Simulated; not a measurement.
Q: Lr I, configuration [Rn] 5f11.5 6d2 7s2 7p1.5 (fractional occupations, a model configuration). Method: Dirac Kohn-Sham, PBE, spin-unpolarised, spherical densities, finite nucleus; open shells are shared between the two j in proportion to 2j + 1; Fermi nuclear charge, rms radius 5.95 fm (estimated from 0.836 A^(1/3) + 0.57 fm); computed with a radial shooting solver on a logarithmic mesh with Libxc functionals. Some entries of the table are withheld. Estimate them.

orbital,occ.,eigenvalue (eV),<r^2> (bohr^2),<1/r> (bohr^-1)
1s1/2,2,-153270.6,0.0001871,152.6
2s1/2,2,-29958.48,0.002700,39.72
2p1/2,2,(1),0.001800,39.87
2p3/2,4,(2),0.002953,26.01
3s1/2,2,-7839.079,0.01760,14.21
3p1/2,2,-7414.560,0.01557,14.16
3p3/2,4,-5795.258,0.02157,10.47
3d3/2,4,-5128.700,0.01594,10.38
3d5/2,6,-4825.224,0.01750,9.735
4s1/2,2,-2137.409,0.07984,6.092
4p1/2,2,-1936.728,0.07834,5.993
4p3/2,4,-1491.271,0.1035,4.733
4d3/2,4,-1175.741,0.1000,4.562
4d5/2,6,-1098.120,0.1075,4.334
4f5/2,6,-682.4975,0.09566,4.104
4f7/2,8,-660.5521,0.09907,4.019
5s1/2,2,-515.2331,0.3210,2.783
5p1/2,2,-430.3882,0.3391,2.674
5p3/2,4,-311.6243,0.4472,2.189
5d3/2,4,(3),0.5288,1.976
5d5/2,6,(4),0.5711,1.884
6s1/2,2,-84.6431,(5),1.189
6p1/2,2,-57.5629,1.764,1.074
6p3/2,4,-36.7009,2.527,0.8660
5f5/2,4.92857,-30.0941,0.9986,1.433
5f7/2,6.57143,-27.1498,1.055,1.395
7s1/2,2,(6),10.12,0.4233
6d3/2,0.8,-7.6866,5.533,0.5932
6d5/2,1.2,-6.2922,6.401,0.5515
7p1/2,0.5,(7),16.55,(8)
7p3/2,1,(9),26.48,(10)

A: 
(1) 2p1/2 eigenvalue (eV): -29060.73
(2) 2p3/2 eigenvalue (eV): -22230.94
(3) 5d3/2 eigenvalue (eV): -187.3320
(4) 5d5/2 eigenvalue (eV): -169.7813
(5) 6s1/2 <r^2> (bohr^2): 1.469
(6) 7s1/2 eigenvalue (eV): -8.6057
(7) 7p1/2 eigenvalue (eV): -3.8225
(8) 7p1/2 <1/r> (bohr^-1): 0.3313
(9) 7p3/2 eigenvalue (eV): -2.1968
(10) 7p3/2 <1/r> (bohr^-1): 0.2605

Timing: the run behind this took 0.31 s of wall time on one thread (processor not recorded).
